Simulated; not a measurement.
Reactions of CH6BGeNO, SMILES `OBC=[N][GeH3]`.

Calculated with an electronic-structure code (gas phase, PBE0-D4/def2-TZVP geometries, no zero-point term in ΔE). CCSD(T)/CBS is the MP2 limit (def2-TZVPP, def2-QZVPP) plus CCSD(T) − MP2 in def2-TZVPP, frozen cores. This one scheme is used for every species. Double bonds are as drawn, so ΔE can hold a change between cis and trans. DFT in def2-TZVPP. B3LYP here is the variant with VWN-RPA as its local correlation; programs differ in this. def2 core potentials past Kr. For Ga, Ge, Te outer-core shells are correlated without core-valence functions, which leaves a few kJ/mol of doubt a bond. Scalar relativity is left out up to krypton. One conformer a species, not always the lowest. Close contacts that the SMILES don't draw, and that count in the energies: Ga···O 2.24 Å in `O[SiH2][CH2][GaH2]`; Ga···O 2.24 Å in `O[SiH]([GeH3])[CH2][GaH2]`.

| reaction | PBE-D4 (eV) | HF/CBS(def2) (eV) | r2SCAN-D4 (eV) | B3LYP-D4 (eV) |
| --- | --- | --- | --- | --- |
| `OB/C=[N]/[GeH3]` + `BC#CC` → `BC#CBO` + `C/C=[N]\[GeH3]` | -0.41 | -0.39 | -0.45 | -0.41 |
| `OB/C=[N]/[GeH3]` + `[GeH3][TeH]` → `[GeH3][Te][GeH3]` + `N=CBO` | -0.90 | -0.76 | -0.88 | -0.85 |
| `OB/C=[N]/[GeH3]` + `O[SiH2][CH2][GaH2]` → `O[SiH]([GeH3])[CH2][GaH2]` + `N=CBO` | -0.41 | -0.03 | -0.33 | -0.29 |
| `OB/C=[N]/[GeH3]` + `B[SiH2]C` → `B[SiH2]BO` + `C/C=[N]\[GeH3]` | 0.31 | 0.61 | 0.39 | 0.45 |
| `OB/C=[N]/[GeH3]` + `C=CS` → `C=CSBO` + `C=[N][GeH3]` | -0.67 | -0.57 | -0.68 | -0.65 |
| `OB/C=[N]/[GeH3]` + H₂S → `OBS` + `C=[N][GeH3]` | -0.72 | -0.66 | -0.74 | -0.67 |
| `OB/C=[N]/[GeH3]` + `N#CO` → `N#COBO` + `C=[N][GeH3]` | -1.16 | -1.41 | -1.26 | -1.26 |
| `OB/C=[N]/[GeH3]` + `[SiH3]S` → `[SiH3][S][GeH3]` + `N=CBO` | -0.71 | -0.58 | -0.70 | -0.66 |
| `OB/C=[N]/[GeH3]` + `NB(O)Cl` → `NB(Cl)[O][GeH3]` + `N=CBO` | -0.26 | -0.38 | -0.31 | -0.32 |
| `OB/C=[N]/[GeH3]` + `NCS` → `OBNCS` + `C=[N][GeH3]` | -1.21 | -1.14 | -1.24 | -1.24 |

Problem. Give the CCSD(T)/CBS values in the same order. (Best estimate.)

Solution. The calculation gave: -0.39, -0.90, -0.30, 0.48, -0.64, -0.67, -1.23, -0.69, -0.33, -1.18 eV.

Largest T1 diagnostic: 0.016, for `BC#CBO`.

Wall-clock times of runs on species here (3 to 14 atoms): PBE-D4/def2-TZVPP single point (24 runs), 0.2 to 7.5 s each on 2 to 4 threads, plus one NVIDIA H100 GPU for one of the runs; PBE0-D4/def2-TZVP vibrational analysis (20 runs), 2.9 s to 2.7 min each on 2 to 4 threads, plus one NVIDIA H100 GPU for 2 of the runs. They ran on various AMD EPYC, Arm Neoverse and Intel Xeon processors (where recorded). Some hosts and some GPUs were shared, and the program was a development build.
